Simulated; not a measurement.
The numbers below are computed, except where a source is named.
Question: Valence configurations of Mc I (all share [Rn]). Level of theory: Dirac Kohn-Sham, PBE, spin-unpolarised, spherical densities, finite nucleus; open shells fill j = l - 1/2 first; Fermi nuclear charge, rms radius 6.1 fm (estimated from 0.836 A^(1/3) + 0.57 fm) (a radial shooting solver on a logarithmic mesh with Libxc functionals). Order these by energy: 5f14 6d9.5 7s2 7p3.5; 5f13.5 6d10 7s2 7p3.5; 5f14 6d9 7s1.5 7p4.5; 5f14 6d10 7s2 7p3; 5f14 6d9 7s2 7p4; 5f13.5 6d9 7s1.5 7p5; 5f13.5 6d10 7s1.5 7p4; 5f14 6d10 7s1 7p4; 5f14 6d10 7s1.5 7p3.5; 5f13 6d10 7s2 7p4.

Answer: From the lowest, in eV above it: 5f14 6d10 7s2 7p3 0.000; 5f14 6d10 7s1.5 7p3.5 7.196; 5f14 6d9.5 7s2 7p3.5 7.867; 5f14 6d10 7s1 7p4 14.637; 5f14 6d9 7s2 7p4 16.386; 5f14 6d9 7s1.5 7p4.5 24.321; 5f13.5 6d10 7s2 7p3.5 52.410; 5f13.5 6d10 7s1.5 7p4 60.070; 5f13.5 6d9 7s1.5 7p5 79.110; 5f13 6d10 7s2 7p4 107.60. A standard periodic table (an extrapolation for this element) lists [Rn] 5f14 6d10 7s2 7p3 as the ground configuration; this level of theory agrees among the configurations tried. The energies are those of spherical spin-averaged densities, not of single terms.

Cost: 10 timed runs behind this took 0.2 to 0.21 s of wall time each (median 0.2 s), on one thread (processor not recorded).
